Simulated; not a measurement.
`[OH][GeH]1[CH2][O]1` + H–F → `[F][GeH]1[CH2][O]1` + H₂O at 500 K and 1 bar (ligand exchange at a Ge–O bond).

Isolated molecules relaxed with PBE0-D4/def2-TZVP; ΔE leaves out vibrations. CBS: MP2 limit from def2 TZ/QZ plus the TZ coupled-cluster correction, frozen cores. This one scheme is used for every species. For Ge outer-core shells are correlated without core-valence functions, which leaves a few kJ/mol of doubt a bond. Scalar relativity is left out up to krypton. One conformer a species, not always the lowest.

```csv
species,CCSD(T)/CBS energy (Eh),H − E (kJ/mol),S (J/(mol·K))
`[OH][GeH]1[CH2][O]1`,-2266.89182,172.2,364.0
H–F,-100.39570,39.4,188.7
`[F][GeH]1[CH2][O]1`,-2290.91779,138.6,347.2
H₂O,-76.37941,73.2,206.3
```

H − E and S are ideal-gas, rigid-rotor, harmonic terms from PBE0-D4/def2-TZVP, for one conformer and one mirror image of each species. 1 Eh = 2625.50 kJ/mol, R = 8.31446 J/(mol·K).

**Question.** By hand: ΔE, ΔH, ΔS and ΔG.

**Answer.** ΔE = (-2290.91779) + (-76.37941) − (-2266.89182) − (-100.39570) = -0.00968 Eh = -25.4 kJ/mol. Δ(H − E) = 138.6 + 73.2 − 172.2 − 39.4 = 0.2, so ΔH = -25.2 kJ/mol. ΔS = 347.2 + 206.3 − 364.0 − 188.7 = 0.8 J/(mol·K). ΔG = -25.2 − 500 × (0.8)/1000 = -25.6 kJ/mol.

**Question.** By hand: the equilibrium constant, and the temperature at which ΔG would vanish if ΔH and ΔS stayed fixed.

**Answer.** log₁₀ K = −ΔG/(RT ln 10) = 2.7. ΔH and −TΔS have one sign here, so there is no such temperature.

The number of gas molecules stays the same, so ΔS is small and ΔH decides. A doubt of 5 kJ/mol in ΔE shifts log₁₀ K by 0.5 here. Other conformers and mirror images would add mixing entropy, several J/(mol·K) or more a flexible species. These are equilibria of isolated gas molecules and say nothing of rates. Largest T1 diagnostic: 0.014 (customary marks: 0.02 for closed shells, 0.045 for open ones).

ΔS is within the doubt of such terms, so its sign, and with it that verdict, could turn.

Wall times of runs on species here (2 to 8 atoms): PBE0-D4/def2-TZVP relaxation (4 runs), 0.76 to 68 s each; PBE0-D4/def2-TZVP vibrational analysis (4 runs), 0.8 s to 2.4 min each. They ran on 2 threads of Arm Neoverse V1 or Arm Neoverse V2 (where recorded). Some hosts were shared, so the times are rough. The program was a development build.
